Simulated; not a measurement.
The gradient vanishes at this geometry of Cu2H2.

```xyz
4

Cu    -0.6755     0.0000    -1.2835
Cu    -0.6755     0.0000     1.2835
H      0.6755     0.0000    -1.9140
H      0.6755     0.0000     1.9140
```
Charge 0, spin multiplicity 1.

Minimum or saddle, according to PBE/def2-TZVP, restricted?

Saddle of order 2, 284i, 172i cm⁻¹. Modes (cm⁻¹): 284i, 172i, 135, 302, 1811, 1833. The lowest imaginary mode moves mainly H4, H3. Stepping along it and relaxing lowers the energy by 12.7 kcal/mol: the network is kept, and the end is a trans-bent chain H–Cu–Cu–H (that point against this one: Cu–Cu 2.34 against 2.57 Å; H–Cu–Cu–H torsions 180° against 0°), and the point group is then C2h (first-order saddle, 180i cm⁻¹). Further pushes lead 10.6 kcal/mol lower still, to a minimum (planar, 4 bonds (1 Cu with 2 neighbours, 1 Cu with 3 neighbours, 1 H with 2 neighbours); Cs).
